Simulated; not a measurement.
Two members of one family (Series Cu(II)(en)X2), computed with an electronic-structure code in the gas phase. The two geometries come from different levels. HOMO and LUMO are taken over both spins. Binding counts from free atoms in the multiplicity of their measured ground term, without zero-point energy. The spins of the ions were chosen, not always searched. Names give formal oxidation states. A dash marks a value that wasn't run or was left out as unsound. The structures are stationary points that may keep the symmetry of their start.

First: Cu(en)F2 (doublet, charge 0, r2SCAN-D4/def2-SVP geometry; oxidised ion singlet).

Cartesian coordinates in Å:
```
Cu 0.354 -0.650 -1.517
N 1.361 0.117 0.129
C 0.421 0.827 0.996
C -0.894 0.040 1.026
N -1.308 -0.211 -0.355
H 1.861 -0.640 0.597
H 2.058 0.683 -0.357
H 0.799 0.989 2.022
H 0.241 1.823 0.557
H -0.725 -0.935 1.512
H -1.651 0.576 1.626
H -1.818 0.565 -0.779
H -1.854 -1.058 -0.526
F -0.820 -1.528 -2.590
F 1.973 -0.597 -2.340
```

```csv
level,HOMO (eV),LUMO (eV),gap (eV),vertical IE (eV),binding per atom (eV)
PBE-D4/def2-SVP,-4.16,-2.98,1.18,–,3.81
PBE-D4/def2-TZVP,-4.71,-3.50,1.22,7.96,3.75
r2SCAN-D4/def2-TZVP,-5.23,-3.20,2.03,–,3.67
PBE0-D4/def2-SVP,-6.54,-1.46,5.08,–,3.70
PBE0-D4/def2-TZVP,-7.00,-1.73,5.27,8.91,3.65
```

Metal–donor distances: 2 × N 2.08 Å, 2 × F 1.82 Å.

Second: Cu(en)(CN)2 (doublet, charge 0, PBE-D4/def2-SVP geometry; oxidised ion singlet).

Cartesian coordinates in Å:
```
Cu -0.131 0.263 -1.319
N -0.826 0.972 0.585
C -0.536 0.008 1.656
C 0.839 -0.615 1.395
N 0.885 -1.091 0.005
H -0.352 1.876 0.721
H -1.825 1.191 0.479
H -0.570 0.453 2.674
H -1.315 -0.782 1.624
H 1.627 0.157 1.517
H 1.049 -1.411 2.143
H 0.410 -1.995 -0.125
H 1.836 -1.215 -0.364
C 0.651 -0.715 -2.797
N 1.216 -1.397 -3.576
C -1.141 1.698 -2.139
N -1.817 2.604 -2.479
```

Problem. Estimate how these quantities change from the first to the second (second minus first).

Solution. 
| level | Δ HOMO (eV) | Δ LUMO (eV) | Δ gap (eV) | Δ vertical IE (eV) | Δ binding per atom (eV) |
| --- | --- | --- | --- | --- | --- |
| PBE-D4/def2-SVP | -0.62 | -1.00 | -0.38 | – | 0.54 |
| PBE-D4/def2-TZVP | -0.34 | -0.73 | -0.39 | -0.18 | 0.52 |
| r2SCAN-D4/def2-TZVP | -0.27 | -0.89 | -0.62 | – | 0.45 |
| PBE0-D4/def2-SVP | -0.24 | -1.37 | -1.13 | – | 0.49 |
| PBE0-D4/def2-TZVP | 0.01 | -1.19 | -1.20 | -0.29 | 0.48 |

Metal–donor distances: 2 × N 2.15 Å, 2 × C 1.94 Å.

Wall times: PBE-D4/def2-SVP single point (2 runs, 15 to 17 atoms), 4.7 to 6 s each; PBE-D4/def2-TZVP single point (5 runs, 15 to 17 atoms), 4.8 to 11 s each; PBE0-D4/def2-SVP single point (2 runs, 15 to 17 atoms), 6.5 to 7.5 s each; PBE0-D4/def2-TZVP single point (5 runs, 15 to 17 atoms), 8.5 to 36 s each; r2SCAN-D4/def2-TZVP single point (2 runs, 15 to 17 atoms), 22 to 26 s each; PBE-D4/def2-SVP relaxation (17 atoms), 29 s; r2SCAN-D4/def2-SVP relaxation (15 atoms), 58 s. They ran on 4 threads of Arm Neoverse V1 or Arm Neoverse V2. The times give a sense of scale, and aren't a controlled comparison. The hosts were shared with other jobs. The program was a development build.
